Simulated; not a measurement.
Relaxation of H4Si4 (drawn as [SiH]#[Si][Si][SiH3]; pre-relaxed with PBE0/def2-TZVP). Method: frozen-core MP2/def2-TZVP, restricted.

Input:
```yaml
crystal:
  periodic: [false, false, false]
  atoms:
    - { symbol: Si, position_ang: [-0.03611, 1.898721, 0.20931] }
    - { symbol: Si, position_ang: [1.7578, 0.993419, -0.794331] }
    - { symbol: Si, position_ang: [2.56118, -0.222281, 0.83585] }
    - { symbol: Si, position_ang: [-1.265661, -0.125675, -0.001488] }
    - { symbol: H, position_ang: [1.61316, -0.777939, -0.35543] }
    - { symbol: H, position_ang: [-0.909512, -1.062453, -1.10224] }
    - { symbol: H, position_ang: [-2.735153, 0.116637, -0.085955] }
    - { symbol: H, position_ang: [-0.985705, -0.820329, 1.294283] }
basis:
  gaussian: { orbitals: def2-TZVP }
correlation:
  method: mp2
scf:
  omitted_lower_state_checks: [cluster_reference, increment]
magnetization:
  spin_polarized: false
relax:
  f_tol: 0.004
  max_steps: 150
  escape_saddle: false
```

Output:

```
[...]
20 core orbitals not correlated
reference -31509.77553363 eV, -1157.9628927678 hartree; 10, 10 occupied and 142, 142 virtual orbitals, 1180 factors
densities: 0.62 GiB planned
second order -12.55834642 eV of doubles, -0.00000000 eV of singles
the calculation of the forces begins
relax step  30: F+E_penalty+E_count = -31522.33388004 eV  Δ(F+E_penalty+E_count) = -2.059e-3 eV  max|allowed force component| = 2.018e-2 eV/Å  Δτ_max = 0.0449 Å  (73 SCF iters, accepted)
these checks for a lower state are left out or cut short: starts, cluster_reference, orbital_swaps, neighbouring_geometries, increment
integrals: 0.23 GiB planned
1180 factors; integrals over basis functions are off by at most 6.7e-4 eV
mean field: 0.68 GiB planned
mean field -31509.76373161 eV, -1157.9624590517 hartree, gradient 4.1e-6 eV, S^2 0.000000; 0 other end points of the search recorded, 0 dependent functions left out
20 core orbitals not correlated
reference -31509.76373161 eV, -1157.9624590517 hartree; 10, 10 occupied and 142, 142 virtual orbitals, 1180 factors
densities: 0.62 GiB planned
second order -12.57100669 eV of doubles, -0.00000000 eV of singles
the calculation of the forces begins
relax step  31: F+E_penalty+E_count = -31522.33473830 eV  Δ(F+E_penalty+E_count) = -8.583e-4 eV  max|allowed force component| = 2.334e-2 eV/Å  Δτ_max = 0.0409 Å  (71 SCF iters, accepted)
these checks for a lower state are left out or cut short: starts, cluster_reference, orbital_swaps, neighbouring_geometries, increment
integrals: 0.23 GiB planned
1180 factors; integrals over basis functions are off by at most 6.5e-4 eV
mean field: 0.68 GiB planned
mean field evaluation 416: about -31509.7489 eV, gradient 2.5e-3 eV
mean field -31509.74885285 eV, -1157.9619122675 hartree, gradient 4.2e-6 eV, S^2 0.000000; 0 other end points of the search recorded, 0 dependent functions left out
20 core orbitals not correlated
reference -31509.74885285 eV, -1157.9619122675 hartree; 10, 10 occupied and 142, 142 virtual orbitals, 1180 factors
densities: 0.62 GiB planned
second order -12.58651865 eV of doubles, -0.00000000 eV of singles
the calculation of the forces begins
relax step  32: F+E_penalty+E_count = -31522.33537151 eV  Δ(F+E_penalty+E_count) = -6.332e-4 eV  max|allowed force component| = 2.985e-2 eV/Å  Δτ_max = 0.0508 Å  (71 SCF iters, accepted)
these checks for a lower state are left out or cut short: starts, cluster_reference, orbital_swaps, neighbouring_geometries, increment
integrals: 0.23 GiB planned
1180 factors; integrals over basis functions are off by at most 6.4e-4 eV
mean field: 0.68 GiB planned
mean field -31509.74716629 eV, -1157.9618502873 hartree, gradient 4.2e-6 eV, S^2 0.000000; 0 other end points of the search recorded, 0 dependent functions left out
20 core orbitals not correlated
reference -31509.74716629 eV, -1157.9618502873 hartree; 10, 10 occupied and 142, 142 virtual orbitals, 1180 factors
densities: 0.62 GiB planned
second order -12.58844199 eV of doubles, -0.00000000 eV of singles
the calculation of the forces begins
relax step  33: F+E_penalty+E_count = -31522.33560827 eV  Δ(F+E_penalty+E_count) = -2.368e-4 eV  max|allowed force component| = 2.239e-2 eV/Å  Δτ_max = 0.0102 Å  (71 SCF iters, accepted)
these checks for a lower state are left out or cut short: starts, cluster_reference, orbital_swaps, neighbouring_geometries, increment
integrals: 0.23 GiB planned
1180 factors; integrals over basis functions are off by at most 6.4e-4 eV
mean field: 0.68 GiB planned
mean field -31509.74878804 eV, -1157.9619098855 hartree, gradient 4.2e-6 eV, S^2 0.000000; 0 other end points of the search recorded, 0 dependent functions left out
20 core orbitals not correlated
reference -31509.74878804 eV, -1157.9619098855 hartree; 10, 10 occupied and 142, 142 virtual orbitals, 1180 factors
densities: 0.62 GiB planned
second order -12.58691780 eV of doubles, -0.00000000 eV of singles
the calculation of the forces begins
mean field evaluation 448: about -31509.7488 eV, gradient 4.2e-6 eV
relax step  34: F+E_penalty+E_count = -31522.33570584 eV  Δ(F+E_penalty+E_count) = -9.756e-5 eV  max|allowed force component| = 1.168e-2 eV/Å  Δτ_max = 0.0123 Å  (71 SCF iters, accepted)
these checks for a lower state are left out or cut short: starts, cluster_reference, orbital_swaps, neighbouring_geometries, increment
integrals: 0.23 GiB planned
1180 factors; integrals over basis functions are off by at most 6.4e-4 eV
mean field: 0.68 GiB planned
mean field -31509.74787782 eV, -1157.9618764355 hartree, gradient 4.2e-6 eV, S^2 0.000000; 0 other end points of the search recorded, 0 dependent functions left out
20 core orbitals not correlated
reference -31509.74787782 eV, -1157.9618764355 hartree; 10, 10 occupied and 142, 142 virtual orbitals, 1180 factors
densities: 0.62 GiB planned
second order -12.58784789 eV of doubles, -0.00000000 eV of singles
the calculation of the forces begins
relax step  35: F+E_penalty+E_count = -31522.33572571 eV  Δ(F+E_penalty+E_count) = -1.987e-5 eV  max|allowed force component| = 6.508e-3 eV/Å  Δτ_max = 0.0037 Å  (72 SCF iters, accepted)
these checks for a lower state are left out or cut short: starts, cluster_reference, orbital_swaps, neighbouring_geometries, increment
integrals: 0.23 GiB planned
1180 factors; integrals over basis functions are off by at most 6.3e-4 eV
mean field: 0.68 GiB planned
mean field -31509.74981165 eV, -1157.9619475025 hartree, gradient 4.2e-6 eV, S^2 0.000000; 0 other end points of the search recorded, 0 dependent functions left out
20 core orbitals not correlated
reference -31509.74981165 eV, -1157.9619475025 hartree; 10, 10 occupied and 142, 142 virtual orbitals, 1180 factors
densities: 0.62 GiB planned
second order -12.58592567 eV of doubles, -0.00000000 eV of singles
the calculation of the forces begins
relax step  36: F+E_penalty+E_count = -31522.33573732 eV  Δ(F+E_penalty+E_count) = -1.161e-5 eV  max|allowed force component| = 2.420e-3 eV/Å  Δτ_max = 0.0040 Å  (70 SCF iters, accepted)
these checks for a lower state are left out or cut short: cluster_reference, increment
integrals: 0.23 GiB planned
1180 factors; integrals over basis functions are off by at most 6.3e-4 eV
mean field: 0.68 GiB planned
mean field evaluation 480: about -31509.7498 eV, gradient 3.7e-5 eV
mean field -31509.74981165 eV, -1157.9619475025 hartree, gradient 4.2e-6 eV, S^2 0.000000; 1 other end points of the search recorded, 0 dependent functions left out
20 core orbitals not correlated
reference -31509.74981165 eV, -1157.9619475025 hartree; 10, 10 occupied and 142, 142 virtual orbitals, 1180 factors
densities: 0.62 GiB planned
second order -12.58592567 eV of doubles, -0.00000000 eV of singles
the calculation of the forces begins
Total energy: -31522.33573732 eV, -1158.4244717399 hartree
Atom 0 at     0.244323     1.212953    -0.234675 Å, force     0.002420     0.001926    -0.000655 eV/Å
Atom 1 at     2.419138     1.601444    -0.512763 Å, force    -0.000612     0.000581     0.000304 eV/Å
Atom 2 at     1.571042    -0.701265    -0.028456 Å, force     0.000897    -0.001102    -0.000145 eV/Å
Atom 3 at    -1.513641    -0.314893     0.200991 Å, force    -0.002374    -0.001636     0.000694 eV/Å
Atom 4 at     3.000374     0.003512    -0.289944 Å, force    -0.001310    -0.000234    -0.000072 eV/Å
Atom 5 at    -1.597500    -1.342433    -0.857123 Å, force     0.000522     0.000170     0.000043 eV/Å
Atom 6 at    -2.762332     0.478649     0.190150 Å, force     0.000223    -0.000006    -0.000240 eV/Å
Atom 7 at    -1.361406    -0.937866     1.531821 Å, force     0.000234     0.000300     0.000072 eV/Å
Dipole moment:    -0.087912    -0.051434     0.017512 e Å
Checks for a lower state left out: cluster_reference, increment
```

Vibrations at the relaxed geometry, end of the output:

```
Total energy: -31522.33573773 eV, -1158.4244717551 hartree
Atom 0 at     0.244323     1.212953    -0.234675 Å, force     0.002421     0.001926    -0.000655 eV/Å
Atom 1 at     2.419138     1.601444    -0.512763 Å, force    -0.000612     0.000581     0.000303 eV/Å
Atom 2 at     1.571042    -0.701265    -0.028456 Å, force     0.000897    -0.001103    -0.000145 eV/Å
Atom 3 at    -1.513641    -0.314893     0.200991 Å, force    -0.002373    -0.001636     0.000695 eV/Å
Atom 4 at     3.000374     0.003512    -0.289944 Å, force    -0.001311    -0.000233    -0.000072 eV/Å
Atom 5 at    -1.597500    -1.342433    -0.857123 Å, force     0.000522     0.000169     0.000043 eV/Å
Atom 6 at    -2.762332     0.478649     0.190150 Å, force     0.000222    -0.000005    -0.000240 eV/Å
Atom 7 at    -1.361406    -0.937866     1.531821 Å, force     0.000234     0.000301     0.000071 eV/Å
Dipole moment:    -0.087912    -0.051434     0.017512 e Å
Vibrations: 68.01 78.46 90.04 313.81 352.79 444.29 482.78 549.84 562.58 579.56 901.05 950.54 985.25 1119.92 1639.47 2279.38 2289.63 2301.22 cm⁻¹, zero-point energy 0.991168 eV
Checks for a lower state left out: cluster_reference, increment
```

Outcome: it rearranges (formed Si1–Si3; H5, drawn on Si3 alone, bridges Si2 and Si3, as it already did more loosely in the pre-relaxed start); minimum. On the way the run lingered on a plateau 28.1 kcal/mol above its end. Another start of this set ends 5.77 kcal/mol lower at this level ([SiH]1=[SiH][SiH]=[SiH]1; D2d; there, unrestricted orbitals would lower the restricted Hartree–Fock reference). Bonds are judged by distance (1.2 times the sum of covalent radii, 1.32 for bridging hydrogen, 1.5 where pieces are held stiffly; atoms across a flat four-ring of two O, N, S or halogen bridges, and doubly bridged s-block atoms, are not joined). Atom labels in these lines count from 1, the log counts from 0.
